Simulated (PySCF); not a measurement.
H$_{4}$BeOSSi (SMILES [SiH3][O][Be][SH]), singlet, geometry from GFN2-xTB (such geometries of metal compounds can be far from the true shape).

Here is a job for PySCF.
```python
from pyscf import gto, scf, dft, tdscf

mol = gto.M(
    atom='''
Be    0.261360    0.289410    0.544845
S     0.913926    1.191009    2.101077
H     2.010026    0.502327    2.345815
O    -0.270106   -0.319956   -0.587631
Si   -0.886972   -1.037027   -1.910789
H    -2.297286   -1.271748   -1.613168
H    -0.122589   -2.272119   -2.070136
H    -0.679950   -0.094224   -3.007034
''',
    basis='6-31g',
    charge=0,
    spin=0,
    verbose=4,
)

mf = dft.RKS(mol)
mf.xc = 'b3lyp'
mf.kernel()
td = mf.TDA()
td.nstates = 5
td.kernel()
td.analyze()
```

Problem. What does this run give for the dipole moment, HOMO energy, nuclear repulsion energy, excitation energies found, lowest excitation energy found, number of basis functions?

Solution. 
* **dipole moment**: 2.89 D
* **HOMO energy**: -6.99 eV
* **nuclear repulsion energy**: 158.0656 Eh
* **excitation energies found**: 5.92, 6.18, 7.17, 7.20, 7.41 eV
* **lowest excitation energy found**: 5.92 eV
* **number of basis functions**: 52
